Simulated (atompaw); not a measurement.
**Pseudopotential generation for uranium: PAW (atompaw), LDA (PW92), scalar-relativistic.**

* Element: uranium
* Generator: atompaw 4.2.0.5
* Type: PAW
* Functional: LDA (PW92)
* Relativity: scalar-relativistic
* Frozen core: [Xe] 4f14
* Valence charge: 24
* Reference configuration: 5d10 5f3 6s2 6p6 6d1 7s2 7p0
* Partial waves: 6s (bound): rc 2.45 bohr; 7s (bound): rc 3.00 bohr; 6p (bound): rc 3.00 bohr; 7p (bound, empty): rc 3.00 bohr; 5d (bound): rc 1.30 bohr; 6d (bound): rc 1.55 bohr; 5f (bound): rc 1.55 bohr; 5f channel at 3.75 Ry: rc 3.00 bohr
* Local potential: troulliermartins scheme with l = 4 at 0.5 Ry, radius 2.30 bohr
* Core correction: smooth core density matched at 1.95 bohr
* Augmentation charge: besselshape compensation charge, radius 2.95 bohr; PAW radius 3.00 bohr; waves and projectors: modrrkj vanderbiltortho

All-electron outer shells of the reference configuration (LDA (PW92), scalar-relativistic, ld1.x):

```json
{"shell": "5s", "level (eV)": "-310.39", "outermost node (bohr)": "0.37", "outermost maximum (bohr)": "0.63"}
{"shell": "5p", "level (eV)": "-207.17", "outermost node (bohr)": "0.41", "outermost maximum (bohr)": "0.71"}
{"shell": "5d", "level (eV)": "-99.00", "outermost node (bohr)": "0.43", "outermost maximum (bohr)": "0.80"}
{"shell": "6s", "level (eV)": "-48.09", "outermost node (bohr)": "0.78", "outermost maximum (bohr)": "1.35"}
{"shell": "6p", "level (eV)": "-23.37", "outermost node (bohr)": "0.89", "outermost maximum (bohr)": "1.61"}
{"shell": "7s", "level (eV)": "-4.40", "outermost node (bohr)": "1.75", "outermost maximum (bohr)": "3.46"}
{"shell": "5f", "level (eV)": "-3.49", "outermost node (bohr)": "0.44", "outermost maximum (bohr)": "1.07"}
{"shell": "6d", "level (eV)": "-2.47", "outermost node (bohr)": "1.07", "outermost maximum (bohr)": "2.41"}
{"shell": "7p", "level (eV)": "-1.22", "outermost node (bohr)": "2.22", "outermost maximum (bohr)": "4.97"}
```

(1) Estimate the cutoffs (Ry, on a coarse ladder) from which the occupation-weighted sum of valence levels, in a spherical-Bessel basis at the reference potential, stays within 10 and 1 mRy of its value at 400 Ry.

(2) What does a ghost test show?

(3) Is the overlap operator S = 1 + Σ q|β⟩⟨β| positive definite (Bessel basis up to 400 Ry)?

(4) Which valence shell sets the plane-wave cutoff?

## Answers

(1) 90 Ry and 160 Ry.

(2) Ghost state, extra bound levels that the all-electron valence spectrum of the same l lacks: p at -48.3 eV. A true bound ghost makes a file unfit for plane-wave use.

(3) Yes: its lowest eigenvalue is 0.58 (s channel).

(4) 5d: its level needs 90 Ry to come within 1 mRy, against 70 Ry for 5f.

Cost: the atompaw run behind this took 27 s on one thread (processor not recorded).
